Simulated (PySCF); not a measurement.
Input for PySCF:
```python
from pyscf import gto, scf, cc

mol = gto.M(
    atom='''
Si    0.271109    1.684408    0.471366
N    -0.009440   -0.003682   -0.005913
Si   -1.641802   -0.539153   -0.459355
Si    1.342234   -1.156536   -0.030149
H    -1.014504    2.364339    0.411211
H     0.857386    1.564533    1.810033
H     1.268925    2.144195   -0.500486
H    -1.991107    0.352182   -1.570486
H    -1.548433   -1.951545   -0.799185
H    -2.439167   -0.231635    0.732508
H     0.904305   -2.203464    0.899247
H     1.343522   -1.646979   -1.412096
H     2.534140   -0.425295    0.374025
''',
    basis='sto-3g',
    charge=1,
    spin=1,
    verbose=4,
)

mf = scf.UHF(mol)
mf.kernel()

mycc = cc.CCSD(mf)
mycc.iterative_damping = 0.8
mycc.kernel()
print('E(CCSD) = %.10f' % mycc.e_tot)
```

Question: What SCF-reference Mulliken (on the basis functions themselves) charges in atom order does CCSD/STO-3G (PySCF) give?

Answer: Si1 0.80, N2 -0.54, Si3 0.80, Si4 0.80, H5 -0.10, H6 -0.10, H7 -0.10, H8 -0.10, H9 -0.10, H10 -0.09, H11 -0.10, H12 -0.09, H13 -0.10

Question: Give the total energy at the level CCSD/STO-3G.

Answer: -915.9308 Eh

Question: Predict the SCF-reference <S^2> from CCSD/STO-3G.

Answer: 0.764

Question: What SCF-reference HOMO energy does CCSD/STO-3G give?

Answer: -16.21 eV

Question: What is the computed coupled-cluster correlation energy (without the perturbative part) (CCSD/STO-3G)?

Answer: -0.2308 Eh

These values belong to the state on which the SCF converged, which isn't shown to be the lowest.
